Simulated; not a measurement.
`C[Si](F)(F)C#N` + `OCF` → `N#COCF` + `C[SiH](F)F`  (substitution at a C–Si bond)

Gas-phase electronic energies from the program, PBE0-D4/def2-TZVP geometries. CCSD(T)/CBS adds triple-zeta CCSD(T) − MP2 to the extrapolated MP2 energy (def2 sets, frozen cores). This one scheme is used for every species. One conformer a species, not always the lowest.

```
         level  ΔE (kJ/mol)
MP2/def2-QZVPP        141.5
 MP2/CBS(def2)        143.2
```

(1) What does CCSD(T)/CBS give? (An estimate is asked.)

Largest T1 diagnostic among the species: 0.014.

## Answers

(1) The program gave: +139.1 kJ/mol. The listed levels differ from it by 2.4, 4.1 kJ/mol.

In def2-TZVPP, CCSD(T) changes the Hartree–Fock value by +7.0 kJ/mol (the triples alone add −0.8 kJ/mol) and MP2 changes it by +11.1 kJ/mol. From PBE to PBE0 (25 % exact exchange), in def2-TZVPP and without D4, ΔE moves by +4.9 kJ/mol.

CCSD(T)/CBS has its own doubt, a few kJ/mol and more with outer-core shells, so smaller differences from it don't rank the levels.

Wall-clock times of runs on species here: PBE0-D4/def2-TZVP vibrational analysis (3 runs), 24 s to 2.1 min each. They ran on 2 to 4 threads of AMD EPYC 7R13 or Arm Neoverse V2 (where recorded). Some shared hosts; development build.
